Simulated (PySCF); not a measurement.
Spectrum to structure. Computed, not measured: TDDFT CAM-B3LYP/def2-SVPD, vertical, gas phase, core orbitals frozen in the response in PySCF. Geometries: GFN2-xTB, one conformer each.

```
state  E (eV)  λ (nm)       f
   S1    5.60   221.5   0.370
   S2    5.63   220.4   0.010
   S3    6.02   205.9  0.0029
   S4    6.16   201.1  0.0000
   S5    6.22   199.4  0.0006
   S6    6.44   192.6  0.0021
   S7    6.45   192.1  0.0008
   S8    6.68   185.6  0.0036
```

Triplets computed (Tamm–Dancoff): 3.85, 5.10, 5.36 eV.

Orbital energies (eV): HOMO-3 -10.22, HOMO-2 -9.70, HOMO-1 -9.65, HOMO -7.94, LUMO 0.57, LUMO+1 0.78, LUMO+2 0.85.

Question: Which candidate is it? All have the formula C4H8SSi2.
A. `C#C[SiH2]/C=C/S[SiH3]`
B. `[SiH3]S[SiH]1C=CC=C1`
C. `C=C1C=C(S[SiH3])[SiH2]1`

Answer: A. Its S1, at 5.60 eV, is the highest among the candidates; the nearest of the others has S1 at 4.94 eV. S1 is HOMO→LUMO (94%). Löwdin shares by element: HOMO sulfur 47%, carbon 38% or more, silicon 5% or more; LUMO carbon 56% or more, sulfur 12%, silicon 10% or more (atoms not listed hold the other 22%). At the same level the other candidates give, for their lowest levels:
- `[SiH3]S[SiH]1C=CC=C1`: 4.23 eV (f 0.035); 4.89 eV (f 0.012); 5.50 eV (f 0.003); 6.12 eV (f 0.007); 6.27 eV (f 0.037); T1 2.56 eV; HOMO -8.13, LUMO -0.73 eV
- `C=C1C=C(S[SiH3])[SiH2]1`: 4.94 eV (f 0.453); 5.03 eV (f 0.001); 5.54 eV (f 0.013); 5.81 eV (f 0.001); 6.01 eV (f 0.162); T1 3.04 eV; HOMO -7.31, LUMO 0.20 eV

The values belong to the conformer `[CH:1]#[C:2][SiH2:3]/[CH:4]=[CH:5]/[S:6][SiH3:7]`: C2–Si3–C4–C5 1°, C4–C5–S6–Si7 -1°.

Cost: 3 timed runs behind this (TDDFT CAM-B3LYP/def2-SVPD; inputs of 15 atoms) took 90 s to 1.7 min of wall time each, on one thread of Arm Neoverse N1 or Arm Neoverse V1. The hosts were shared with other jobs, which can slow a run.
